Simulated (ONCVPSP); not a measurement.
## BLYP ONCV dataset for gold (Au), scalar-relativistic all-electron reference.

ONCVPSP 4.0.1 input, shortened (lines: element, Z, core and valence counts, functional; n l f; lmax; l rc ep ncon nbas qcut; lloc lpopt rc5 dvloc0; l nproj debl; icmod fcfact rcfact), BLYP, scalar-relativistic:

```
  Au 79.00    9    5  -106131      upf
    1    0    2.00
    2    0    2.00
    2    1    6.00
    3    0    2.00
    3    1    6.00
    3    2   10.00
    4    0    2.00
    4    1    6.00
    4    2   10.00
    4    3   14.00
    5    0    2.00
    5    1    6.00
    5    2   10.00
    6    1    1.00
    3
    0    1.35    0.00    4    8    6.70
    1    1.75    0.00    4    8    8.30
    2    1.60    0.00    4    9    6.90
    3    0.65    0.00    4    9   21.40
    4    5    0.45    1.00
    0    2    0.60
    1    2    0.90
    2    2    1.40
    3    1    1.90
    3    3.50    1.35
```

In the s channel the program set the typed energies aside and used -4.061, 0.250 Ha.

All-electron outer shells of the reference configuration (BLYP, scalar-relativistic, ld1.x):

```tsv
shell	level (eV)	outermost node (bohr)	outermost maximum (bohr)
4d	-327.86	0.20	0.41
5s	-110.51	0.48	0.84
4f	-83.14	–	0.37
5p	-61.86	0.52	0.96
5d	-8.84	0.56	1.21
6p	-1.81	1.32	3.38
```

Results:

```
Cutoffs needed             : 578 Ha and 849 Ha (the cutoffs (Ha) at which the residual kinetic energy of the hardest occupied pseudo-wave falls to 1 and 0.1 mHa per electron)
Ghost test                 : ghosts flagged at negative energy: s at -1566.0 eV, p at -799.5 eV, d at -80.2 eV; GHOST(+) flagged for s at 85.3 eV; a true bound ghost makes a file unfit for plane-wave use
Configuration tests        : 1 of 4 tests not solved or not reliable
rms error of d²Exc/dni dnj : 5.93 mHa without and 3.15 mHa with the model core
```

Generation and tests took about 7.6 s on one core of a shared server CPU.
